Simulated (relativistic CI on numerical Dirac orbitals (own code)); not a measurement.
**Hyperfine structure of Th⁴⁰⁺, mass number 229**

Computed by Dirac-Coulomb-Breit CI, orbitals from a KLI potential per configuration, model QED, unscaled Slater integrals (own radial code, finite nucleus).

Configurations in the expansion (outside the closed core [Ar] 3d10): 4s²4p⁶4d¹⁰4f⁴, 4s²4p⁶4d¹⁰4f³5s, 4s²4p⁵4d¹⁰4f⁵, 4s²4p⁶4d¹⁰4f²5s², 4s²4p⁶4d¹⁰4f²5s5p, 4s4p⁶4d¹⁰4f⁵, 4s²4p⁶4d¹⁰4f³5d, 4s²4p⁶4d¹⁰4f²5p², 4s²4p⁶4d⁹4f³5s², 4s²4p⁶4d¹⁰4f³6s. Levels of other configurations are missing.

Nuclear spin I = 5/2, μ = 0.46 μN, Q = 3.11 b (tables of Stone and Pyykkö). The electronic factors are computed for point nuclear moments, without core polarisation or the Bohr-Weisskopf and QED corrections.

```
            Level   E (eV)  A (MHz)  B (MHz)
4s²4p⁶4d¹⁰4f⁴ ⁵I4   0.0000     2055   -21200
4s²4p⁶4d¹⁰4f⁴ ⁵I5   8.8762     1611   -15700
4s²4p⁶4d¹⁰4f⁴ ⁵F1  13.6244     3668     4850
```

Levels with J = 0, under 50 % of one LS term, or S terms without an open s electron are left out. Small factors come from cancelling terms and can be off by tens of per cent or more.

At this charge energies of transitions that change n are usually good to better than 1 %, and those within a shell (Δn = 0) to a few per cent. Terms inside the open d or f shell come out 10 to 20 % too wide with unscaled integrals.

Q: Give the hyperfine levels of 4s²4p⁶4d¹⁰4f⁴ ⁵I4 relative to its centre of gravity.

A: With K = F(F + 1) − I(I + 1) − J(J + 1), E = AK/2 + B[¾K(K + 1) − I(I + 1)J(J + 1)]/[2I(2I − 1)J(2J − 1)]: F = 3/2: -36090, F = 5/2: -24710, F = 7/2: -11160, F = 9/2: 2175, F = 11/2: 12230, F = 13/2: 15250 MHz.

LS names give the leading component of a level, which can be under half, so a name can repeat, a term be missing and a line seem to break the LS rules.

Time and hardware: the calculation behind this took 1.6 s on one thread (processor not recorded).
